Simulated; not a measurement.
Program: an electronic-structure code.

Input file:

```yaml
crystal:
  periodic: [false, false, false]
  atoms:
    - { symbol: C, position_ang: [-2.094881, 1.594437, 0.041449] }
    - { symbol: C, position_ang: [-1.082054, 0.971033, -0.238569] }
    - { symbol: C, position_ang: [0.118184, 0.202928, -0.518732] }
    - { symbol: Si, position_ang: [1.474042, 0.611073, 0.771167] }
    - { symbol: Si, position_ang: [-0.285105, -1.670055, -0.530818] }
    - { symbol: H, position_ang: [-2.981267, 2.154734, 0.272932] }
    - { symbol: H, position_ang: [0.528332, 0.456381, -1.517009] }
    - { symbol: H, position_ang: [1.778304, 2.078215, 0.753533] }
    - { symbol: H, position_ang: [2.724456, -0.154613, 0.445125] }
    - { symbol: H, position_ang: [0.999331, 0.219956, 2.136617] }
    - { symbol: H, position_ang: [-0.765246, -2.090197, 0.824058] }
    - { symbol: H, position_ang: [-1.347143, -1.963036, -1.546399] }
    - { symbol: H, position_ang: [0.953348, -2.445556, -0.878454] }
magnetization:
  spin_polarized: true
  initial_magnetization: 1
basis:
  gaussian: { orbitals: "6-31G*" }
hamiltonian:
  xc: pbe
md:
  timestep: 0.5
  n_steps: 25
  ensemble: nve_milne
  temperature: 500.0
  initial_velocities: maxwell_boltzmann
  seed: 968032
  masses: [{ species: H, mass: 2.014 }]
```

Launched with:

```bash
$ dft run input.yaml --threads 2 --pin off --max-ram 3072MiB --backend cpu --events-out ev --progress --plain --runs-dir out
```

What does the program answer?

The program refused the input.

```
Error: a molecule whose nuclei and cores have a total charge of 54 cannot have a net charge of 0 together with 1 unpaired electrons
```

The PBE/6-31G* dynamics run behind this (13 atoms in its input) lasted 0.04 s of wall time on 2 threads of Arm Neoverse N1. The host was shared, and the program was a development build.
